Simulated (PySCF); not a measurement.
Rn²⁺: excitation energy

Rn²⁺ [Xe] 4f14 5d10 6s2 6p4 (3P) → Rn²⁺ [Xe] 4f14 5d10 6s1 6p5 (3P), as a difference of total energies. All numbers are calculated (PySCF 2.14, the spin-free X2C one-electron Hamiltonian (Gaussian nucleus), in aug-cc-pVTZ-DK3 (9s8p6d3f, 84 functions)). Correlated levels: valence: [Xe] 4f14 5d10 frozen. The calculations carry no spin-orbit coupling.

```tsv
method	excitation energy (eV)
UHF	16.568
LDA	15.505
PBE	15.425
PBE0	15.744
r2SCAN	15.655
PBEsol	15.467
BHandHLYP	16.039
MP2 (valence)	15.584
SCS-MP2 (valence)	15.435
```

Task: How much does correlation contribute at MP2 (valence)?

Result: 15.584 − (16.568) = -0.984 eV, measured against UHF.

Spin-orbit coupling is strong in these open shells (close to jj coupling). The scalar numbers leave it out and a first-order estimate fails, so it can dominate the gap to the real levels.
